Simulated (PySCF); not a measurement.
Radial density of At³⁺ (astatine, charge +3)

UHF, [Xe] 4f14 5d10 6s2 6p2, high-spin 3P determinant. Calculation: PySCF 2.14, in def2-TZVPPD with the def2 core potential (60 electrons) (7s6p4d2f, 59 functions); a scalar-relativistic core potential. This is the valence pseudo-density: the core potential removes the inner electrons and smooths the orbitals near the nucleus.

```tsv
r (bohr)	4πr²ρ (e/bohr)	4πr²(ρα − ρβ)
0.00751	2.558e-05	0.0000
0.0126	5.876e-05	0.0000
0.0213	0.0001105	0.0000
0.0357	0.0001830	0.0000
0.0601	0.0003049	0.0000
0.101	0.001078	0.0000
0.170	0.009757	0.0002
0.286	0.1895	0.0036
0.481	5.180	0.0973
0.809	24.16	0.1631
1.36	10.37	0.3614
2.29	2.431	1.1659
3.85	0.1630	0.1340
6.48	0.0001393	0.0001
```

Energies and moments cover only the electrons outside the core potential. Spin-orbit coupling is strong in this species (close to jj coupling), so the high-spin LS determinant is a model state, not a physical level.
